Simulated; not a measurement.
Values are calculated unless marked as measured or tabulated.
All-electron atom: the astatine ion At71+ in [Ne] 3s2 3p2. Level of theory: scalar-relativistic Kohn-Sham, LB94 model potential, spin-polarised, spherical densities, finite nucleus; open shells are filled with parallel spins first (spin-orbit coupling, left out, can overturn this in heavy ions); Fermi nuclear charge, rms radius 5.5391 fm (a radial shooting solver on a logarithmic mesh with Libxc functionals).

Radial electron density D(r) = 4 pi r^2 rho(r):

| r (bohr) | D(r) (e/bohr) | spin D(r) |
|---|---|---|
| 0.0006575 | 8.083 | -0.000186 |
| 0.000816 | 11.06 | -0.000153 |
| 0.001013 | 15.02 | -3.01e-07 |
| 0.001257 | 20.23 | 0.000424 |
| 0.001547 | 26.68 | 0.00138 |
| 0.001921 | 35.12 | 0.00356 |
| 0.002384 | 45.50 | 0.00820 |
| 0.002958 | 57.81 | 0.0178 |
| 0.003642 | 71.18 | 0.0361 |
| 0.004521 | 85.83 | 0.0732 |
| 0.00561 | 99.85 | 0.145 |
| 0.006963 | 111.3 | 0.279 |
| 0.008642 | 117.8 | 0.522 |
| 0.01064 | 118.1 | 0.922 |
| 0.01321 | 112.4 | 1.59 |
| 0.01639 | 103.8 | 2.59 |
| 0.02034 | 98.62 | 3.90 |
| 0.02504 | 102.8 | 5.24 |
| 0.03108 | 118.0 | 6.18 |
| 0.03858 | 136.1 | 5.86 |
| 0.04788 | 141.2 | 3.83 |
| 0.05895 | 122.7 | 1.08 |
| 0.07316 | 85.65 | 0.102 |
| 0.0908 | 52.81 | 3.85 |
| 0.1127 | 39.78 | 11.2 |
| 0.1387 | 37.49 | 16.0 |
| 0.1722 | 28.99 | 13.8 |
| 0.2137 | 14.23 | 7.10 |
| 0.2652 | 3.920 | 2.06 |
| 0.3266 | 0.5924 | 0.330 |
| 0.4053 | 0.03714 | 0.0222 |
| 0.503 | 0.0008606 | 0.000559 |

D(r) has 2 maxima, at r = 0.00967, 0.0453 bohr, and minima at 0.0208 bohr, inside which lie 1.95 electrons.

Time and hardware: the calculation behind this took 0.11 s of wall time on one thread (processor not recorded).
